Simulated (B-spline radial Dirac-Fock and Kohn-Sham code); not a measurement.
# Form factor and incoherent scattering function of Ac⁸⁸⁺

System: the Ac⁸⁸⁺ ion, 1s1.

Level of theory: Dirac-Fock densities; a radial atomic solver. f₀ is the Fourier transform of the spherical electron density, S the Waller-Hartree incoherent function, and s = sin θ/λ. The electron scattering factor follows from the Mott-Bethe formula f_e = 0.023934 Å⁻¹·(Z − f₀)/s².

```csv
s (Å⁻¹),f₀,S,f_e (Å)
0,1.000,0.000,–
0.04,1.000,0.000,1316.370
0.05,1.000,0.000,842.477
0.06,1.000,0.000,585.053
0.08,1.000,0.000,329.093
0.1,1.000,0.000,210.619
0.13,1.000,0.000,124.627
0.16,1.000,0.000,82.273
0.21,1.000,0.000,47.760
0.26,1.000,0.000,31.157
0.33,1.000,0.000,19.341
0.42,1.000,0.001,11.940
0.54,0.999,0.001,7.223
0.68,0.999,0.002,4.555
0.87,0.998,0.003,2.783
1.1,0.998,0.005,1.741
1.39,0.996,0.008,1.090
1.77,0.994,0.013,0.672
2.24,0.990,0.020,0.420
2.84,0.984,0.033,0.261
3.61,0.974,0.052,0.162
4.58,0.958,0.082,0.100
5.81,0.934,0.128,0.062
```

f₀ starts at the number of electrons, 1. The sum of ⟨r²⟩ over the electrons is 0.0002808 bohr². For an ion f_e diverges as s goes to zero, because of the net charge.

Values without a named source are computed, but for edge energies of neutral atoms, which are taken from tables.
